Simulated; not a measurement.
Reactions of CH7BFNSi (`NB([SiH3])CF`).

Program: an electronic-structure code. Geometries: PBE0-D4/def2-TZVP. ΔE: electronic, gas phase. CBS: MP2 limit from def2 TZ/QZ plus the TZ coupled-cluster correction, frozen cores. This one scheme is used for every species. DFT in def2-TZVPP. B3LYP here is the variant with VWN-RPA as its local correlation; programs differ in this. For Ge outer-core shells are correlated without core-valence functions, which leaves a few kJ/mol of doubt a bond. Scalar relativity is left out up to krypton. Each species was taken in one conformer, which may not be the lowest. Close contacts that the SMILES don't draw, and that count in the energies: Zn···N 2.18 Å in `NB([SiH3])[O][ZnH]`.

| reaction | PBE0-D4 (kJ/mol) | HF/CBS(def2) (kJ/mol) | B3LYP-D4 (kJ/mol) | ωB97M-V (kJ/mol) |
| --- | --- | --- | --- | --- |
| `NB([SiH3])CF` + BH₃ → `BB(N)[SiH3]` + fluoromethane | 9 | 24 | 14 | 20 |
| `NB([SiH3])CF` + `BCC[SiH3]` → `BCB(N)[SiH3]` + `FCC[SiH3]` | -31 | -30 | -30 | -31 |
| `NB([SiH3])CF` + CH₄ → `CB(N)[SiH3]` + fluoromethane | 11 | 6 | 13 | 13 |
| `NB([SiH3])CF` + `[OH][GeH3]` → `[OH][GeH2][SiH3]` + `NBCF` | -29 | -32 | -31 | -29 |
| `NB([SiH3])CF` + `CO[SiH](O)Cl` → `CO[SiH](Cl)O[SiH3]` + `NBCF` | -105 | -153 | -122 | -121 |
| `NB([SiH3])CF` + `[OH][Al]([OH])[O][SiH3]` → `[OH][Al]([O][SiH3])[O][SiH3]` + `NBCF` | -110 | -161 | -125 | -125 |
| `NB([SiH3])CF` + `NCCO` → `OCCN[SiH3]` + `NBCF` | -52 | -78 | -63 | -64 |
| `NB([SiH3])CF` + `C=CCS` → `C=CB(N)CF` + `[SiH3]CS` | -31 | -45 | -36 | -41 |
| `NB([SiH3])CF` + `CC1=CC1` → `CB(N)[SiH3]` + `FCC1=CC1` | 1 | 0 | 2 | 2 |
| `NB([SiH3])CF` + `F[SiH2][O][ZnH]` → `NB([SiH3])[O][ZnH]` + `FC[SiH2]F` | 77 | 97 | 85 | 80 |

**Question.** Give the CCSD(T)/CBS values in the same order. (Estimate.)

**Answer.** The program gave: 18, -30, 11, -29, -121, -124, -61, -38, 2, 81 kJ/mol.

Largest T1 diagnostic: 0.016, for `NB([SiH3])[O][ZnH]`.

Wall-clock times of runs on species here (4 to 14 atoms): PBE0-D4/def2-TZVPP single point (26 runs), 0.25 to 11 s each on 2 to 8 threads, plus one NVIDIA H100 GPU for one of the runs; PBE0-D4/def2-TZVP vibrational analysis (20 runs), 1.7 s to 4.9 min each on 2 to 8 threads. They ran on various AMD EPYC, Arm Neoverse and Intel Xeon processors (where recorded). Some hosts and some GPUs were shared, so the times are rough. The program was a development build.
